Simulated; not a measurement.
Rn2+, 84 electrons, occupied as [Hg] 6p4.

Method: Dirac Kohn-Sham, LDA (Slater exchange, Perdew-Wang correlation), spin-unpolarised, spherical densities, point nucleus; open shells fill j = l - 1/2 first; computed with a radial shooting solver on a logarithmic mesh with Libxc functionals.

Energy parts (eV):
total: -642404.03
kinetic: 762385.60
electron-nucleus: -1636710.12
Hartree: 243113.88
exchange-correlation: -11193.39

Orbitals (lengths in bohr, moments of r in powers of bohr):
| orbital | occ. | eigenvalue (eV) | <r^2> |
|---|---|---|---|
| 1s1/2 | 2 | -98399.95 | 0.0003152 |
| 2s1/2 | 2 | -17917.72 | 0.004697 |
| 2p1/2 | 2 | -17240.59 | 0.003279 |
| 2p3/2 | 4 | -14491.73 | 0.004454 |
| 3s1/2 | 2 | -4407.740 | 0.03040 |
| 3p1/2 | 2 | -4100.769 | 0.02749 |
| 3p3/2 | 4 | -3479.136 | 0.03374 |
| 3d3/2 | 4 | -2980.714 | 0.02555 |
| 3d5/2 | 6 | -2850.523 | 0.02723 |
| 4s1/2 | 2 | -1064.542 | 0.1437 |
| 4p1/2 | 2 | -929.4417 | 0.1447 |
| 4p3/2 | 4 | -772.9210 | 0.1745 |
| 4d3/2 | 4 | -554.2969 | 0.1779 |
| 4d5/2 | 6 | -525.1445 | 0.1878 |
| 4f5/2 | 6 | -239.4322 | 0.1938 |
| 4f7/2 | 8 | -232.3862 | 0.1992 |
| 5s1/2 | 2 | -220.3601 | 0.6616 |
| 5p1/2 | 2 | -171.2799 | 0.7391 |
| 5p3/2 | 4 | -138.2812 | 0.9018 |
| 5d3/2 | 4 | -68.0472 | 1.274 |
| 5d5/2 | 6 | -63.5821 | 1.360 |
| 6s1/2 | 2 | -40.3196 | 3.665 |
| 6p1/2 | 2 | -28.1338 | 4.859 |
| 6p3/2 | 2 | -23.7231 | 6.066 |

The highest occupied level is 6p3/2 at -23.723 eV. Summed over all electrons, <r^2> = 55.26 bohr^2, which gives a Langevin (diamagnetic) susceptibility term of -43.8 x 10^-6 cm^3/mol. For comparison, the ionisation energy in NIST's Atomic Spectra Database is 29 eV (semi-empirical). In exact Kohn-Sham theory the highest level is minus the ionisation energy, but local and semilocal functionals leave it too shallow, through self-interaction and a potential that decays too fast; potentials with the right tail come closer. The density falls to 0.001 e/bohr^3 at r = 3.98 bohr.

Beside tabulated values, note that spin-unpolarised runs miss the spin-polarisation part of the exchange energy of open shells.

Cost: the run behind this needed 0.15 s of wall time on one thread (processor not recorded).
